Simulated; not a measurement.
Starting geometry of a relaxation: [H8NSi3]+ (intended: bonds 8 H–Si, 3 N–Si), bond N2-Si3 stretched by 0.5 A.

```xyz
12

Si    -1.6138     1.1112    -0.0670
N     -0.1817     0.2601    -0.0005
Si    -0.0890    -2.0649    -0.1193
Si     1.4370     1.0982     0.1715
H     -2.1344     1.5821    -1.3386
H     -2.3691     1.4194     1.1389
H      0.4345    -2.3337    -1.4482
H     -1.4895    -2.4488     0.0488
H      0.7747    -2.4614     0.9821
H      1.8892     0.7545     1.5125
H      1.0721     2.5045     0.0256
H      2.2705     0.5789    -0.9058
```
Charge +1, spin multiplicity 1.

Method: PBE/def2-TZVP, restricted as run.

After 21 energy evaluations the energy has fallen by 42.0 kcal/mol and the intended bonds are there. Against the start: Newly counted as bonds: N2–Si3 (2.33 → 1.83 Å). The end point (C2v): minimum.

Final geometry:
```xyz
12

Si    -1.6073     0.9397    -0.0391
N     -0.1810     0.1059    -0.0044
Si    -0.1412    -1.7217     0.1122
Si     1.4347     0.9656    -0.0807
H     -1.5768     2.4172    -0.1351
H     -2.8826     0.1900     0.0268
H      0.5576    -2.1909    -1.1120
H     -1.5685    -2.1392     0.1673
H      0.6066    -2.0318     1.3578
H      2.1407     0.6146     1.1784
H      1.1014     2.4124    -0.1807
H      2.1169     0.4383    -1.2905
```

Another start of this set ends 1.16 kcal/mol lower at this level ([NH2+]=[Si]([SiH3])[SiH3]; C2v). Bonds are judged by distance (1.2 times the sum of covalent radii, 1.32 for bridging hydrogen, 1.5 where pieces are held stiffly; atoms across a flat four-ring of two O, N, S or halogen bridges, and doubly bridged s-block atoms, are not joined).
